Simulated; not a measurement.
Reactions of C5H10O2, SMILES `CCOC(=O)CC`.

Program: an electronic-structure code. Geometries: PBE0-D4/def2-TZVP. ΔE: electronic, gas phase. CCSD(T)/CBS adds triple-zeta CCSD(T) − MP2 to the extrapolated MP2 energy (def2 sets, frozen cores). This one scheme is used for every species. def2 core potentials past Kr. For Ga, Sn outer-core shells are correlated without core-valence functions, which leaves a few kJ/mol of doubt a bond. Scalar relativity is left out up to krypton. Each species was taken in one conformer, which may not be the lowest.

Task: Order these by ΔE at CCSD(T)/CBS, lowest first. (Estimate.)
A. `CCOC(=O)CC` + `C=C=N` → `C=C=NC` + `CCC(=O)OC`
B. `CCOC(=O)CC` + `Sc1ccccc1` → `CCSc1ccccc1` + `CCC(=O)O`
C. `CCOC(=O)CC` + `C[O][Sn]([OH])([O]C)[O]C` → `C[O][Sn]([O]C)([O]C)[O]C` + `CCC(=O)OC`
D. `CCOC(=O)CC` + `CCOC=O` → `CCOC(=O)C(=O)OCC` + ethane
E. `CCOC(=O)CC` + `CCCO` → `CCC(O)CC` + `CCC(=O)O`
F. `CCOC(=O)CC` + `[Cl][GaH2]` → `C[CH2][GaH][Cl]` + `CCOC=O`

Result: E (-0.49 eV), B (-0.34 eV), F (-0.02 eV), D (+0.26 eV), A (+0.35 eV), C (+0.76 eV).

Largest T1 diagnostic: 0.015, for `CCOC(=O)C(=O)OCC`.

Wall-clock times of runs on species here: PBE0-D4/def2-TZVP vibrational analysis (9 runs), 6 s to 2.8 min each. They ran on 2 to 4 threads of various AMD EPYC and Arm Neoverse processors (where recorded), plus one NVIDIA H100 GPU for 2 of the runs. Some shared hosts and GPUs; development build.
